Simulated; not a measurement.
Reactions of CH6SSeSi (`CS[SiH2][SeH]`).

Isolated molecules relaxed with PBE0-D4/def2-TZVP; ΔE leaves out vibrations. CCSD(T)/CBS is the MP2 limit (def2-TZVPP, def2-QZVPP) plus CCSD(T) − MP2 in def2-TZVPP, frozen cores. This one scheme is used for every species. For Se outer-core shells are correlated without core-valence functions, which leaves a few kJ/mol of doubt a bond. Scalar relativity is left out up to krypton. Each species was taken in one conformer, which may not be the lowest.

Problem. Order these by ΔE at CCSD(T)/CBS, lowest first. (Best estimate.)
A. `CS[SiH2][SeH]` + `SBBCl` → `ClBB[SeH]` + `CS[SiH2]S`
B. `CS[SiH2][SeH]` + `N[SiH2]C=O` → `N[SiH2]C(=O)[SeH]` + `CS[SiH3]`
C. `CS[SiH2][SeH]` + `C[SiH2]SCF` → `C[SiH2][SiH2][SeH]` + `CSSCF`
D. `CS[SiH2][SeH]` → `S[SiH2]C[SeH]`
E. `CS[SiH2][SeH]` + CH₃OH → `CO[SiH2][SeH]` + CH₃SH
F. `CS[SiH2][SeH]` + `C=CCN` → `C=CC(N)[SeH]` + `CS[SiH3]`

Solution. E (-7.0 kcal/mol), A (+0.8 kcal/mol), B (+12.1 kcal/mol), D (+14.6 kcal/mol), F (+23.0 kcal/mol), C (+31.0 kcal/mol).

Largest T1 diagnostic: 0.015, for `SBBCl`.

Wall times of runs on species here (6 to 12 atoms): PBE0-D4/def2-TZVPP single point (16 runs), 0.35 to 4.4 s each; CCSD(T)/def2-TZVPP single point (16 runs), 1.4 s to 4.8 min each. They ran on 2 to 4 threads of various AMD EPYC, Arm Neoverse and Intel Xeon processors (where recorded). Some hosts were shared, and the program was a development build.
